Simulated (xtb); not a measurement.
O₂Ti, triplet, at a GFN2-xTB geometry (such geometries of metal compounds can be far from the true shape) (an excited spin state: the ground state of molecular TiO₂ is a singlet).

Input for xtb:
```
$ xtb mol.xyz --gfn 2 --uhf 2 --opt --json

# file mol.xyz
3

Ti     0.08713546     0.01667738     0.10503988
O      1.09419603     0.19006438    -1.18532302
O     -1.33381854    -0.23592717     0.89646335
```

Task: Give the total energy at the end of the optimisation at the level GFN2-xTB in xtb.

Result: -9.571007 Ha

Task: Estimate the dipole moment that GFN2-xTB returns for this input.

Result: 2.32 D
